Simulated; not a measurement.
Species: the plutonium ion Pu74+. Configuration: [Ar] 3d1 4s1 (not the ground configuration). Calculated with a radial shooting solver on a logarithmic mesh with Libxc functionals: scalar-relativistic Kohn-Sham, r2SCAN, spin-polarised, spherical densities, finite nucleus; open shells are filled with parallel spins first (spin-orbit coupling, left out, can overturn this in heavy ions); meta-GGA in the generalised Kohn-Sham scheme; Fermi nuclear charge, rms radius 5.8948 fm.

Radial electron density D(r) = 4 pi r^2 rho(r):

| r (bohr) | D(r) (e/bohr) | spin D(r) |
|---|---|---|
| 0.0006734 | 14.72 | 0.0923 |
| 0.0007593 | 17.28 | 0.108 |
| 0.0008493 | 20.02 | 0.125 |
| 0.0009576 | 23.38 | 0.145 |
| 0.001071 | 26.96 | 0.166 |
| 0.001208 | 31.30 | 0.191 |
| 0.001351 | 35.88 | 0.218 |
| 0.001523 | 41.36 | 0.248 |
| 0.001703 | 47.05 | 0.280 |
| 0.001921 | 53.76 | 0.315 |
| 0.002148 | 60.58 | 0.350 |
| 0.002422 | 68.46 | 0.389 |
| 0.002731 | 76.84 | 0.427 |
| 0.003055 | 85.00 | 0.461 |
| 0.003444 | 93.94 | 0.493 |
| 0.003852 | 102.3 | 0.518 |
| 0.004343 | 110.9 | 0.536 |
| 0.004858 | 118.3 | 0.541 |
| 0.005477 | 125.3 | 0.532 |
| 0.006127 | 130.6 | 0.507 |
| 0.006908 | 134.5 | 0.461 |
| 0.007726 | 136.4 | 0.401 |
| 0.008711 | 136.3 | 0.319 |
| 0.009744 | 134.5 | 0.233 |
| 0.01099 | 130.8 | 0.140 |
| 0.01239 | 126.3 | 0.0621 |
| 0.01385 | 122.2 | 0.0199 |
| 0.01562 | 119.0 | 0.0292 |
| 0.01747 | 118.4 | 0.108 |
| 0.0197 | 121.3 | 0.281 |
| 0.02204 | 127.7 | 0.531 |
| 0.02484 | 138.2 | 0.879 |
| 0.02779 | 150.0 | 1.25 |
| 0.03133 | 162.3 | 1.66 |
| 0.03505 | 170.5 | 2.01 |
| 0.03951 | 172.6 | 2.34 |
| 0.04455 | 165.5 | 2.65 |
| 0.04983 | 150.7 | 3.04 |
| 0.05618 | 128.5 | 3.74 |
| 0.06284 | 106.4 | 4.81 |
| 0.07085 | 86.82 | 6.45 |
| 0.07925 | 76.47 | 8.29 |
| 0.08936 | 75.00 | 10.1 |
| 0.09995 | 79.87 | 11.1 |
| 0.1127 | 85.73 | 10.9 |
| 0.126 | 86.12 | 9.36 |
| 0.1421 | 77.95 | 6.98 |
| 0.159 | 63.50 | 5.02 |
| 0.1792 | 45.28 | 4.16 |
| 0.2021 | 29.24 | 4.68 |
| 0.226 | 18.62 | 5.68 |
| 0.2548 | 11.55 | 6.16 |
| 0.285 | 7.466 | 5.50 |
| 0.3214 | 4.415 | 3.88 |
| 0.3595 | 2.373 | 2.25 |
| 0.4053 | 0.9944 | 0.975 |
| 0.4533 | 0.3504 | 0.348 |
| 0.5111 | 0.08636 | 0.0861 |
| 0.5717 | 0.01743 | 0.0174 |
| 0.6446 | 0.002214 | 0.00221 |
| 0.721 | 0.0002250 | 0.000225 |

D(r) has 3 maxima, at r = 0.00817, 0.0383, 0.120 bohr, and minima at 0.0169, 0.0859 bohr, inside which lie 1.85, 10.52 electrons.

Run time: the run behind this took 0.16 s of wall time on one thread (processor not recorded).
